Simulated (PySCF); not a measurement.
Can point charges reproduce the dipole moment of `COC(=O)C(F)=C(F)F`?

Coordinates (PBE0-D3(BJ)/def2-TZVP, Å) and charges (e) from the PBE0/pcSseg-2 density (PySCF):

| atom | x | y | z | Mulliken | IAO | Hirshfeld | ESP-fitted |
| --- | --- | --- | --- | --- | --- | --- | --- |
| C1 | -2.241 | 0.298 | -0.345 | +0.1333 | -0.2245 | -0.0377 | -0.3076 |
| O2 | -0.864 | 0.204 | -0.702 | -0.3515 | -0.3314 | -0.1028 | -0.2338 |
| C3 | -0.038 | -0.026 | 0.317 | +0.4538 | +0.5071 | +0.1832 | +0.7250 |
| O4 | -0.372 | -0.150 | 1.465 | -0.4139 | -0.4709 | -0.2589 | -0.5337 |
| C5 | 1.353 | -0.109 | -0.155 | +0.1470 | +0.1258 | +0.0209 | -0.2088 |
| F6 | 1.591 | 0.052 | -1.457 | -0.2371 | -0.2542 | -0.0785 | -0.1264 |
| C7 | 2.399 | -0.340 | 0.643 | +0.4885 | +0.5816 | +0.1833 | +0.4714 |
| F8 | 3.621 | -0.411 | 0.194 | -0.1954 | -0.2214 | -0.0476 | -0.1180 |
| F9 | 2.343 | -0.517 | 1.924 | -0.1738 | -0.2045 | -0.0334 | -0.1365 |
| H10 | -2.399 | 1.123 | 0.350 | +0.0463 | +0.1605 | +0.0550 | +0.1544 |
| H11 | -2.773 | 0.476 | -1.277 | +0.0566 | +0.1713 | +0.0615 | +0.1606 |
| H12 | -2.579 | -0.628 | 0.120 | +0.0462 | +0.1606 | +0.0549 | +0.1534 |

Q: Compute μ = Σ q r for each scheme (1 e·Å = 4.803 D) and compare with the dipole of the full density.

A: The full density gives (-1.16, 0.23, -0.85) D, 1.46 D in size; dipole vectors point from the negative to the positive end.

```tsv
scheme	μx	μy	μz	size (D)	share of the full size (%)	angle to the full dipole (°)
Mulliken	-1.76	0.21	-0.23	1.79	123	29
IAO	-2.16	0.27	-0.36	2.20	151	27
Hirshfeld	-0.43	0.13	-0.64	0.78	53	20
ESP-fitted	-1.20	0.24	-0.87	1.50	103	0
```

Q: Which set comes closest?

A: Length of the difference vector: ESP-fitted 0.04 D, Hirshfeld 0.77 D, Mulliken 0.86 D, IAO 1.11 D. Closest: ESP-fitted. 

Q: What is left for the Hirshfeld atoms' own dipoles?

A: The Hirshfeld atoms' densities add up to the full density, so μ = Σ q r + Σ (atomic dipoles). The atomic dipoles sum to (-1.16, 0.23, -0.85) − (-0.43, 0.13, -0.64) = (-0.73, 0.10, -0.21) D, 0.77 D in size.

Q: With the origin at the mean of the coordinates, (0.003, -0.002, 0.090) Å, which are the largest single terms, by size, of the Mulliken dipole along the direction of the full one?

A: C7 -5.36, F8 +2.82, F9 +2.52, O2 -2.00, C1 +1.34 D; all 12 atoms together +1.57 D. The single terms depend on the origin, their sum doesn't.

Q: Give the size of the full dipole in other units.

A: 1.46 D = 0.575 au = 0.304 e·Å = 4.87 × 10⁻³⁰ C·m.

Isolated species at its PBE0-D3(BJ)/def2-TZVP geometry (one conformer only).

These values come from a run that also computed NMR shieldings. Hardware: one thread of an Arm Neoverse V2, no GPU, on a shared host. Cost: 72 s of wall time, 1.5 GiB resident at most.

Shape of the structure used: `[CH3:1][O:2][C:3](=[O:4])[C:5]([F:6])=[C:7]([F:8])[F:9]`: C1–O2–C3–O4 0°, O2–C3–C5–F6 0°.
